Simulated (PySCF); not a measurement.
All values below come from B3LYP-D3(BJ)/def2-SVP in PySCF. Gas-phase values, no solvent. B3LYP has the VWN-RPA correlation part, as in Gaussian. Delta-SCF ions had no search for a lower state.  In the def2 sets, heavy atoms carry core potentials.

Reference species: Sb4O6 (neutral, multiplicity 1).

The vertical ionisation energy (Delta-SCF) is 9.02 eV and the HOMO is -7.28 eV. The LUMO is -1.67 eV.

After one change: the vertical ionisation energy (Delta-SCF) falls by 0.90 eV; the HOMO increases by 1.10 eV; the LUMO rises by 0.21 eV.

Task: Which change was made? The new species is one of these.
(A) Sc4O6
(B) B4O6
(C) P4O6
(D) Ga4O6

Result: A, Sc4O6
